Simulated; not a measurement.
C2H3CuO2⁺, that is Cu(CO)(OMe) with one electron fewer. Total charge 1; doublet. Geometry PBE-D4/def2-SVP, that of the neutral singlet; atoms count from 1.

```xyz
8

Cu   -0.5470    0.3444   -1.1094
C    -1.8410    1.0903   -2.0484
O    -2.7228    1.5941   -2.5968
O     0.7347   -0.3960   -0.1678
C     1.0195   -0.6049    1.1727
H     0.2444   -1.2178    1.7018
H     1.1256    0.3447    1.7584
H     1.9866   -1.1548    1.2895
```

**Question.** Estimate the Mulliken populations from the PBE0/def2-TZVP orbitals of the program.

**Answer.** 
```
atom  charge (e)  spin (α − β)  d electrons
 Cu1        0.45          0.07         9.65
  C2        0.15         -0.01            –
  O3        0.07          0.01            –
  O4       -0.11          0.77            –
  C5       -0.20         -0.02            –
  H6        0.22          0.08            –
  H7        0.22          0.09            –
  H8        0.20          0.00            –
```
Mulliken values and Mayer orders depend strongly on the basis.

**Question.** Where does the spin sit?

**Answer.** Summed by element: Cu 0.07, C -0.02, O 0.78, H 0.17, of 1 unpaired in all. Largest on single atoms: O4 0.77, H7 0.09, H6 0.08.

**Question.** And the Mayer bond orders between bonded heavy atoms (over 0.3)?

**Answer.** Cu1–C2 0.76 (1.76 Å); Cu1–O4 0.84 (1.75 Å); C2–O3 2.47 (1.15 Å); O4–C5 0.98 (1.39 Å).
